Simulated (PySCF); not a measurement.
Geometries of 5 isomers of C2H10N2Si, from PySCF, PBE0-D3(BJ)/def2-SVP geometry optimisation, gas phase. One conformer each, no zero-point energy, no frequencies.

Problem. Which isomer lies lowest at this level?
A.
```xyz
15
angstrom
Si     0.140   -0.047    0.127
N      0.071   -0.053    1.858
H      0.681   -0.653    2.399
H     -0.164    0.791    2.365
N      1.797   -0.186   -0.388
H      2.004   -0.534   -1.317
H      2.468    0.525   -0.118
C     -0.742    1.531   -0.398
H     -0.756    1.627   -1.495
H     -0.245    2.429    0.005
H     -1.787    1.538   -0.047
C     -0.734   -1.527   -0.622
H     -1.796   -1.527   -0.331
H     -0.287   -2.470   -0.270
H     -0.685   -1.520   -1.723
```
B.
```xyz
15
angstrom
C     -1.707    0.435   -0.610
C     -0.302   -0.104   -0.860
Si     0.711   -0.297    0.718
N      0.919    1.126    1.675
N      2.285   -0.802    0.212
H     -2.293   -0.247    0.029
H     -2.275    0.577   -1.543
H     -1.671    1.408   -0.093
H     -0.349   -1.081   -1.374
H      0.258    0.566   -1.536
H     -0.045   -1.221    1.635
H      0.262    1.351    2.412
H      1.368    1.954    1.302
H      2.392   -1.423   -0.582
H      3.010   -0.962    0.902
```
C.
```xyz
15
angstrom
C     -2.258   -0.445   -0.380
C     -1.236    0.644   -0.084
N      0.073    0.411   -0.650
Si     1.394   -0.386    0.124
N      2.857    0.254   -0.527
H     -3.240   -0.205    0.059
H     -1.929   -1.414    0.027
H     -2.397   -0.572   -1.466
H     -1.122    0.752    1.008
H     -1.626    1.617   -0.439
H      0.098    0.467   -1.663
H      1.118   -0.176    1.586
H      1.543   -1.866   -0.088
H      3.689   -0.321   -0.570
H      3.084    1.238   -0.441
```
D.
```xyz
15
angstrom
C     -1.205   -1.183   -0.830
N     -0.431   -0.202   -0.119
C     -1.207    0.700    0.692
Si     1.286   -0.319    0.082
N      1.954    1.270    0.122
H     -1.955   -0.701   -1.486
H     -0.555   -1.802   -1.467
H     -1.760   -1.867   -0.154
H     -1.753    0.183    1.508
H     -0.550    1.458    1.143
H     -1.962    1.234    0.083
H      1.718   -1.215   -1.040
H      1.770   -0.920    1.372
H      1.898    1.900   -0.669
H      2.744    1.480    0.720
```
E.
```xyz
15
angstrom
Si     1.062   -0.259   -0.106
H      1.545    0.023    1.289
H      2.271   -0.486   -0.966
N      0.064    1.105   -0.460
C      0.110    2.397    0.175
H     -0.460    1.084   -1.329
H     -0.902    2.797    0.365
H      0.609    2.311    1.152
H      0.664    3.161   -0.404
N      0.131   -1.688   -0.355
C     -1.153   -1.962    0.239
H      0.596   -2.493   -0.757
H     -1.102   -2.597    1.145
H     -1.628   -1.012    0.530
H     -1.838   -2.457   -0.472
```

Solution. A. That is Si(NH2)2Me2 (`C[Si](C)(N)N`), 11.1 kcal/mol below the next.

| SMILES | atoms numbered as above | E (Eh) | relative (kcal/mol) | relative (kJ/mol) | dipole (D) |
| --- | --- | --- | --- | --- | --- |
| C[Si](C)(N)N | – | -480.73741 | 0.0 | 0.0 | 1.28 |
| CC[SiH](N)N | [CH3:1][CH2:2][SiH:3]([NH2:4])[NH2:5] | -480.71967 | 11.1 | 46.6 | 0.59 |
| CCN[SiH2]N | [CH3:1][CH2:2][NH:3][SiH2:4][NH2:5] | -480.69895 | 24.1 | 101.0 | 1.05 |
| CN(C)[SiH2]N | [CH3:1][N:2]([CH3:3])[SiH2:4][NH2:5] | -480.68881 | 30.5 | 127.6 | 1.06 |
| [H][Si]([H])(NC)NC | – | -480.68485 | 33.0 | 138.0 | 1.12 |

Time and hardware: 5 timed runs behind this (PBE0-D3(BJ)/def2-SVP geometry optimisation; inputs of 15 atoms) took 33 s to 2 min of wall time each (median 70 s), on one thread of AMD EPYC 9R45 or Arm Neoverse N1 (where recorded). Some hosts were shared with other jobs, which can slow a run.
